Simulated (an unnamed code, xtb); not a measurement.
Final energies of CH6F2Si2 (drawn as F[SiH2][C@H](F)[SiH3]), multiplicity 1 in kcal/mol relative to the start "force-field geometry of the drawing", each level at its own relaxed geometry (xtb for GFN2-xTB, else the unnamed code in def2-TZVP; the unnamed code runs restricted). A star marks a level that ends at another structure (bonds, symmetry or shape) than PBE0. These are local relaxations, not a global search.

The structure taken as zero, at PBE0/def2-TZVP:

```xyz
11

F      1.7677     0.0256    -1.5263
Si     1.4509     0.7074    -0.1141
C      0.0240    -0.1797     0.7289
F      0.4705    -1.3880     1.2921
Si    -1.4894    -0.5360    -0.3639
H      1.0435     2.1120    -0.3642
H      2.6753     0.6258     0.7145
H     -0.3059     0.4688     1.5548
H     -2.5705    -1.1217     0.4679
H     -1.9433     0.7589    -0.9377
H     -1.1227    -1.4730    -1.4520
```
Charge 0, spin multiplicity 1.

| start | ends at PBE0 as | GFN2-xTB | PBE | PBE0 |
|---|---|---|---|---|
| flat 2D drawing with 0.05 A of noise | complex of CH5FSi2 + FH (closest contact H···H 1.7 Å), F.F[SiH2]C=[SiH2] (C1) | 0.9* | 13.0 | 15.2 |
| force-field geometry of the drawing | same bonds (C1) | 0.0 | 0.0 | 0.0 |
| torsions set: F1-Si2-C3-Si5 = 180 deg, Si2-C3-Si5-H9 = 0 deg | same bonds (C1); against the zero: another conformation, F–Si–C–Si torsions 169° against 47° | 0.9 | 0.1 | 0.2 |

* flat 2D drawing with 0.05 A of noise, GFN2-xTB: same bonds, stereoisomer F[SiH2][C@@H](F)[SiH3] (C1); the bonds of the zero, against which: another conformation, F–Si–C–Si torsions 165° against 37°.

flat 2D drawing with 0.05 A of noise at PBE0: Distances between the pieces and their soft modes are only loosely converged.
